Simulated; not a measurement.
Program: an electronic-structure code. Geometries: PBE0-D4/def2-TZVP. ΔE: electronic, gas phase. CBS: MP2 limit from def2 TZ/QZ plus the TZ coupled-cluster correction, frozen cores. Functionals use def2-TZVPP. B3LYP here is the variant with VWN-RPA as its local correlation; programs differ in this. Scalar relativity is left out up to krypton. One conformer a species, not always the lowest.

`C[SiH2][BH][ZnH]` + `BNC` → `B[N](C)[ZnH]` + `B[SiH2]C`  (cleavage of the Zn–B bond)

```
             level  ΔE (kJ/mol)  difference from CCSD(T)/CBS
            PBE-D4        -19.4                         12.9
         r2SCAN-D4        -29.3                          3.0
           PBE0-D4        -21.3                         11.0
          B3LYP-D4        -26.7                          5.6
           ωB97X-V        -29.5                          2.8
           ωB97M-V        -26.8                          5.5
            B2PLYP        -33.1                         -0.8
               PBE        -18.5                         13.8
            r2SCAN        -29.2                          3.1
              PBE0        -20.7                         11.6
             B3LYP        -25.2                          7.1
     HF/def2-TZVPP        -33.4                         -1.1
    MP2/def2-TZVPP        -42.9                        -10.6
SCS-MP2/def2-TZVPP        -42.4                        -10.1
   CCSD/def2-TZVPP        -34.7                         -2.4
CCSD(T)/def2-TZVPP        -35.7                         -3.4
     HF/def2-QZVPP        -35.3                         -3.0
    MP2/def2-QZVPP        -41.6                         -9.3
SCS-MP2/def2-QZVPP        -41.0                         -8.7
      HF/CBS(def2)        -35.6                         -3.3
     MP2/CBS(def2)        -39.5                         -7.2
    CCSD/CBS(def2)        -31.3                          1.0
       CCSD(T)/CBS        -32.3                            0
```

Largest T1 diagnostic among the species: 0.016.

CCSD(T)/CBS has its own doubt, a few kJ/mol, so smaller differences from it don't rank the levels.

Wall times of runs on species here (9 to 11 atoms): PBE0-D4/def2-TZVPP single point (4 runs), 0.85 to 4 s each; B3LYP-D4/def2-TZVPP single point (4 runs), 1.1 to 7 s each; B97M-V/def2-TZVPP single point (2 runs), 2.5 to 8 s each; wB97M-V/def2-TZVPP single point (4 runs), 3 to 15 s each; PBE0-D4/def2-TZVP relaxation (4 runs), 4.7 to 51 s each; PBE0-D4/def2-TZVP vibrational analysis (2 runs), 28 to 82 s each. They ran on 2 to 4 threads of various AMD EPYC and Arm Neoverse processors. The hosts were shared, so the times are rough. The program was a development build.
